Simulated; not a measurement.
Br2+, 33 electrons, occupied as [Ar] 3d10 4s2 4p3.

All-electron calculation, Dirac Kohn-Sham, PBE, spin-unpolarised, spherical densities, finite nucleus; open shells fill j = l - 1/2 first; Fermi nuclear charge, rms radius 4.1629 fm. Program: a radial shooting solver on a logarithmic mesh with Libxc functionals.

Energy parts (eV):
total: -70893.718
kinetic: 72698.609
electron-nucleus: -170461.841
Hartree: 29359.277
exchange-correlation: -2489.764

Orbitals (lengths in bohr, moments of r in powers of bohr; <r^-3> diverges for s and p1/2):
| orbital | occ. | eigenvalue (eV) | <r^-3> | <1/r> | <r> | <r^4> | small-component weight |
|---|---|---|---|---|---|---|---|
| 1s1/2 | 2 | -13337.61 | - | 35.66 | 0.04275 | 0.00001561 | 1.61e-02 |
| 2s1/2 | 2 | -1756.371 | - | 7.956 | 0.1893 | 0.003099 | 3.18e-03 |
| 2p1/2 | 2 | -1584.052 | - | 7.923 | 0.1627 | 0.002133 | 3.18e-03 |
| 2p3/2 | 4 | -1536.544 | 1298 | 7.663 | 0.1666 | 0.002307 | 3.10e-03 |
| 3s1/2 | 2 | -261.9192 | - | 2.606 | 0.5511 | 0.1942 | 7.67e-04 |
| 3p1/2 | 2 | -201.9922 | - | 2.489 | 0.5567 | 0.2237 | 7.15e-04 |
| 3p3/2 | 4 | -195.1528 | 188.7 | 2.426 | 0.5672 | 0.2407 | 6.95e-04 |
| 3d3/2 | 4 | -91.2389 | 23.89 | 2.165 | 0.5866 | 0.3937 | 5.75e-04 |
| 3d5/2 | 6 | -90.1508 | 23.10 | 2.149 | 0.5906 | 0.4045 | 5.69e-04 |
| 4s1/2 | 2 | -41.7328 | - | 0.8356 | 1.591 | 12.77 | 1.26e-04 |
| 4p1/2 | 2 | -28.5780 | - | 0.7156 | 1.835 | 23.96 | 9.58e-05 |
| 4p3/2 | 1 | -27.9314 | 17.95 | 0.7021 | 1.865 | 25.54 | 9.31e-05 |
| 4d3/2 | 0 | -11.4798 | 1.010 | 0.4395 | 2.924 | 170.3 | 4.03e-05 |
| 4d5/2 | 0 | -11.4352 | 0.9829 | 0.4376 | 2.935 | 172.7 | 4.00e-05 |
| 5s1/2 | 0 | -11.9857 | - | 0.3323 | 3.927 | 429.5 | 2.89e-05 |

The highest occupied level is 4p3/2 at -27.931 eV. The electron density at the nucleus is 4.438e+04 e/bohr^3. Summed over all electrons, <r^2> = 24.98 bohr^2, which gives a Langevin (diamagnetic) susceptibility term of -19.8 x 10^-6 cm^3/mol.

Cost: the run behind this took 0.1 s of wall time on one thread (processor not recorded).
